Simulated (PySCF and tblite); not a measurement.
The numbers below are computed, except where a source is named.
C5H9FSi, numbered as in [CH:1]#[C:2][C@H:3]([F:4])[C@H:5]([CH3:6])[SiH3:7].

Conformers came from 60 starts (ETKDG, MMFF94s, GFN2-xTB); geometries are GFN2-xTB. Weights use PBE0-D3(BJ)/pcSseg-1 (IEF-PCM, water) energies plus GFN2-xTB zero-point and thermal terms (modes under about 100 cm⁻¹ blended into free rotors). Symmetry numbers and mirror images are counted. Conformers within 2.5 kcal/mol (GFN2-xTB free energy) were kept, 6 at most. GIAO shieldings: PBE0/pcSseg-1 (IEF-PCM, water). Shifts are against TMS (¹H), TMS (¹³C), CFCl3 (¹⁹F), TMS (²⁹Si) at the same level. (PySCF 2.14, tblite 0.8.)

(1) Predict the averaged NMR shifts at 298.15 K.

(2) How do the conformers differ?

Unscaled ¹⁹F and ²⁹Si shifts at such levels can be off by tens of ppm; differences between conformers or isomers are more reliable. Shifts are unscaled: against experiment ¹³C can be off by 15 ppm or more and ¹H by 0.8 ppm.

Results:

(1) ¹H: 5.61 (H3, 1H), 3.78 (H7, 3H), 2.74 (H1, 1H), 1.86 (H5, 1H), 1.37 (H6, 3H) ppm. ¹³C: 90.2 (C3), 89.4 (C1), 86.5 (C2), 29.7 (C5), 14.8 (C6) ppm. ¹⁹F: -202.8 (F4) ppm. ²⁹Si: -66.8 (Si7) ppm.

(2) Torsions listed: F4–C3–C5–Si7.
```csv
conformer,shape,weight %
1,171°,49.3
2,-49°,26.9
3,48°,23.7
```

```csv
signal,1,2,3,average
H1,2.77,2.73,2.70,2.74
H3,5.82,5.62,5.16,5.61
H5,2.02,1.65,1.78,1.86
H6,1.40,1.42,1.23,1.37
H7,3.73,3.85,3.80,3.78
C1,91.0,88.4,87.3,89.4
C2,85.1,87.7,87.9,86.5
C3,89.1,91.2,91.2,90.2
C5,28.0,31.9,30.5,29.7
C6,12.5,18.4,15.5,14.8
F4,-201.0,-213.5,-194.4,-202.8
Si7,-65.4,-71.0,-64.8,-66.8
```

Cost: the run behind this (16 atoms in its input) took 71 s on one thread of Arm Neoverse V1. The host was shared with other jobs, which can slow a run.
